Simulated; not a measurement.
All-electron atom: Ne I in [Ne]. All-electron calculation, non-relativistic Kohn-Sham, LDA (Slater exchange, Perdew-Wang correlation), spin-polarised, spherical densities, point nucleus. Program: a radial shooting solver on a logarithmic mesh with Libxc functionals.

Normalised radial functions P(r) = r R(r), r in bohr:

```
   r/bohr * 1s, o 2s, + 2p (the largest magnitude, 2.26, reaches the edge; | marks zero, & curves that meet)
  0.01302                             + o     *
  0.01604                             + o       *
  0.01974                             +  o        *
   0.0245                             +  o          *
  0.03017                             +   o           *
  0.03714                             +   o              *
   0.0461                             |+   o               *
  0.05676                             |+   o                 *
  0.06988                             |+    o                  *
  0.08673                             | +   o                    *
   0.1068                             | +  o                     *
   0.1315                             |  + o                    *
   0.1632                             |  o+                   *
   0.2009                             |o    +              *
   0.2473                           o |      +        *
    0.307                        o    |       +   *
    0.378                     o       |       * +
   0.4691                  o          |   *      +
   0.5775                 o           | *        +
   0.7111                o            |*         +
   0.8825                 o           *          +
    1.087                   o         *        +
    1.338                      o      *       +
     1.66                        o    *     +
    2.044                          o  *   +
    2.517                            o* +
    3.124                            o*+
    3.846                             &+
```

1s: eigenvalue -824.66 eV, 0 radial nodes, <r> = 0.159 bohr, 90 % of the charge inside 0.284 bohr. 2s: eigenvalue -35.990 eV, 1 radial node at r = 0.219 bohr, <r> = 0.904 bohr, 90 % of the charge inside 1.46 bohr. 2p: eigenvalue -13.547 eV, 0 radial nodes, <r> = 0.982 bohr, 90 % of the charge inside 1.74 bohr.

Run time: the calculation behind this took 0.06 s of wall time on one thread (processor not recorded).
